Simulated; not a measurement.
Reactions of `CBOCN`.

Isolated molecules relaxed with PBE0-D4/def2-TZVP; ΔE leaves out vibrations. CBS: MP2 limit from def2 TZ/QZ plus the TZ coupled-cluster correction, frozen cores. This one scheme is used for every species, atoms too. Functionals use def2-TZVPP. Open shells (•) are unrestricted, without spin–orbit coupling. Spin–orbit coupling would lower the free atoms: a little for B, C, O. Elements past krypton have def2 core potentials. For Ge, Mo, Se outer-core shells are correlated without core-valence functions, so the limit isn't a true one: a few kJ/mol of doubt a bond, and 10 to 20 or more in all where bonds break to atoms. Scalar relativity is left out up to krypton. Each species was taken in one conformer, which may not be the lowest.

```
                                                                                  reaction  CCSD(T)/CBS(def2) (kcal/mol)
                                                               `CBOCN` + H₂ → `CBOC` + NH₃                         -18.0
                                                                       `CBOCN` → `BNC(C)O`                           4.0
                                                      `CBOCN` → B• + 2 C• + 8 H• + N• + O•                        1194.6
                                                             `CBOCN` + H₂O → `CBOCO` + NH₃                           0.0
                                          `CBOCN` + `[GeH3][SeH]` → `C[Se][GeH3]` + `BOCN`                             ?
`CBOCN` + `[OH][Mo]([OH])([F])([F])([F])[F]` → `C[O][Mo]([OH])([F])([F])([F])[F]` + `BOCN`                             ?
                                                               `CBOCN` + H₂ → `BOCN` + CH₄                             ?
                                               `CBOCN` + `CNC(N)=S` → `NBOCN` + `CNC(C)=S`                         -20.4
                                                                       `CBOCN` → `CB(O)CN`                         -14.3
                                                      `CBOCN` → `BOCN` + `[CH2]` (triplet)                         113.1
```

Problem. Fill in the missing values. (An estimate is asked.)

Solution. The program gave: `CBOCN` + `[GeH3][SeH]` → `C[Se][GeH3]` + `BOCN`: +10.2 kcal/mol; `CBOCN` + `[OH][Mo]([OH])([F])([F])([F])[F]` → `C[O][Mo]([OH])([F])([F])([F])[F]` + `BOCN`: +11.9 kcal/mol; `CBOCN` + H₂ → `BOCN` + CH₄: -7.1 kcal/mol.

Largest T1 diagnostic: 0.025, for `[OH][Mo]([OH])([F])([F])([F])[F]`.

Wall times of runs on species here (2 to 13 atoms): PBE0-D4/def2-TZVPP single point (18 runs), 0.05 to 9 s each on 2 to 4 threads, plus one NVIDIA H100 GPU for 2 of the runs; PBE0-D4/def2-TZVP relaxation (18 runs), 0.15 to 88 s each on 2 to 4 threads, plus one NVIDIA H100 GPU for 2 of the runs; CCSD(T)/def2-TZVPP single point (18 runs), 0.1 s to 3.3 min each on 2 to 4 threads, plus one NVIDIA H100 GPU for 2 of the runs; PBE0-D4/def2-TZVP vibrational analysis (13 runs), 0.15 s to 3.5 min each on 2 to 4 threads, plus one NVIDIA H100 GPU for 2 of the runs. They ran on various AMD EPYC and Arm Neoverse processors (where recorded). Some hosts and some GPUs were shared, so the times are rough. The program was a development build.
